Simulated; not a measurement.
Reactions of CH8FNSi2, SMILES `CN([SiH3])[SiH2]F`.

Isolated molecules relaxed with PBE0-D4/def2-TZVP; ΔE leaves out vibrations. CCSD(T)/CBS adds triple-zeta CCSD(T) − MP2 to the extrapolated MP2 energy (def2 sets, frozen cores). This one scheme is used for every species. Functionals use def2-TZVPP. For Se outer-core shells are correlated without core-valence functions, which leaves a few kJ/mol of doubt a bond. Scalar relativity is left out up to krypton. One conformer a species, not always the lowest.

| reaction | PBE0-D4 (kcal/mol) | ωB97X-V (kcal/mol) | ωB97M-V (kcal/mol) | CCSD(T)/CBS(def2) (kcal/mol) |
| --- | --- | --- | --- | --- |
| `CN([SiH3])[SiH2]F` + `O[SiH2]O[SiH](O)O` → `CO[SiH](O)O[SiH2]O` + `F[SiH2]N[SiH3]` | 3.4 | 2.5 | 2.9 | 3.4 |
| `CN([SiH3])[SiH2]F` + `OCBF` → `COCBF` + `F[SiH2]N[SiH3]` | 1.7 | 0.7 | 1.0 | 1.6 |
| `CN([SiH3])[SiH2]F` + `CC[SiH3]` → `CC([SiH3])[SiH2]F` + `CN[SiH3]` | 16.3 | 17.2 | 17.3 | 17.7 |
| `CN([SiH3])[SiH2]F` + `OCF` → `FCO[SiH2]F` + `CN[SiH3]` | -4.5 | -5.8 | -5.5 | -5.2 |
| `CN([SiH3])[SiH2]F` + `NCSCO` → `CN([SiH2]O)[SiH2]F` + `CSCN` | -43.4 | -43.9 | -45.1 | -45.8 |
| `CN([SiH3])[SiH2]F` + `Cl[SiH2]OC1CO1` → `[SiH3]OC1CO1` + `CN([SiH2]F)[SiH2]Cl` | -0.6 | -0.7 | -0.8 | -0.9 |
| `CN([SiH3])[SiH2]F` + `[NH2][Zn][OH]` → `[NH2][Zn][O][SiH3]` + `CN[SiH2]F` | -13.3 | -14.4 | -14.0 | -13.9 |
| `CN([SiH3])[SiH2]F` + `B[SeH]` → `B[Se][SiH2]F` + `CN[SiH3]` | 3.9 | 5.4 | 5.7 | 5.4 |
| `CN([SiH3])[SiH2]F` + `BC(=C)S` → `BC(=C)S[SiH2]F` + `CN[SiH3]` | 3.2 | 4.6 | 4.8 | 5.1 |
| `CN([SiH3])[SiH2]F` + `CC(O)O` → `CC(O)O[SiH3]` + `CN[SiH2]F` | -5.7 | -6.6 | -6.3 | -6.1 |

Largest T1 diagnostic: 0.017, for `[NH2][Zn][OH]`.

Wall-clock times of runs on species here (5 to 15 atoms): PBE0-D4/def2-TZVPP single point (26 runs), 0.9 to 16 s each on 2 to 4 threads, plus one NVIDIA H100 GPU for 4 of the runs; PBE0-D4/def2-TZVP vibrational analysis (13 runs), 24 s to 3.2 min each on 2 to 4 threads, plus one NVIDIA H100 GPU for 2 of the runs. They ran on various AMD EPYC, Arm Neoverse and Intel Xeon processors (where recorded). Some hosts and some GPUs were shared with other jobs. The program was a development build.
